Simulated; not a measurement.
All-electron atom: C+ in 1s1 2s2 2p2 (not the ground configuration).

Calculated with a radial shooting solver on a logarithmic mesh with Libxc functionals: Dirac Kohn-Sham, BLYP, spin-unpolarised, spherical densities, finite nucleus; open shells are shared between the two j in proportion to 2j + 1; Fermi nuclear charge, rms radius 2.4702 fm.

Energy parts (hartree):
| part | energy |
|---|---|
| total | -26.60732 |
| kinetic | 26.53564 |
| electron-nucleus | -61.06127 |
| Hartree | 11.43271 |
| exchange-correlation | -3.51440 |

Orbitals (lengths in bohr, moments of r in powers of bohr; r(max) is where P^2 peaks; r(90%) holds 90 % of the orbital's charge):
1s1/2: occ. 1; eigenvalue (hartree) -12.38966; r(max) 0.1681; r(90%) 0.459
2s1/2: occ. 2; eigenvalue (hartree) -1.09307; r(max) 1.058; r(90%) 2.10
2p1/2: occ. 0.666667; eigenvalue (hartree) -0.78406; r(max) 0.9139; r(90%) 2.14
2p3/2: occ. 1.33333; eigenvalue (hartree) -0.78327; r(max) 0.9146; r(90%) 2.14

The highest occupied level is 2p3/2 at -21.314 eV. The electron density at the nucleus is 77.14 e/bohr^3. Summed over all electrons, <r^2> = 8.389 bohr^2, which gives a Langevin (diamagnetic) susceptibility term of -6.64 x 10^-6 cm^3/mol. The density falls to 0.001 e/bohr^3 at r = 3.07 bohr.

The run behind this needed 0.07 s of wall time on one thread (processor not recorded).
